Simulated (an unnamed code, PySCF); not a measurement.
Energy difference R1 + R2 → P1, each structure at its B3LYP-D3(BJ)/def2-TZVP stationary point, reached from a drawn start; harmonic modes at that level show minima.
R1: H2O (SMILES O), charge 0, multiplicity 1.
R2: CH3O (SMILES C[O]), charge 0, multiplicity 2.
P1, CH5O2 (SMILES C[O].O) (charge 0, multiplicity 2, Z-matrix in Å and degrees):
```
O
C 1 1.3656
H 2 1.0956 1 113.56
H 2 1.0991 3 112.50 1 -128.07
H 2 1.1082 3 108.26 4 -114.88
H 1 1.9665 2 99.79 3 -164.41
O 6 0.9701 1 153.23 2 1.83
H 7 0.9615 6 105.91 1 172.51
```

P less R. No zero-point or thermal terms; singlets are restricted closed shells; open shells are unrestricted. One arrangement of each flexible species, with no search for the lowest. No counterpoise correction.

Cores are frozen in the correlated methods. CBS(a, b) extrapolates the correlation energy as X⁻³ and adds the Hartree–Fock energy of set b.

Codes used: the unnamed code with Gaussian orbitals; PySCF for the D3/D4 terms. No computed number here is a measurement.

The comparison value is -21.3 kJ/mol (MP2/CBS(aug-cc-pVTZ, aug-cc-pVQZ) + ΔCCSD(T)/aug-cc-pVTZ). It is a level with limits of its own, not the exact answer.

Question: Order these levels by how close they come to the comparison value for the reaction energy, closest first: r2SCAN-D3(BJ)/def2-TZVPPD, BHLYP-D3(BJ)/def2-TZVPPD, BLYP/def2-TZVPPD. Give each level's value less the comparison value.

Answer: BHLYP-D3(BJ)/def2-TZVPPD (0.1 kJ/mol), r2SCAN-D3(BJ)/def2-TZVPPD (-1.7 kJ/mol), BLYP/def2-TZVPPD (4.8 kJ/mol)
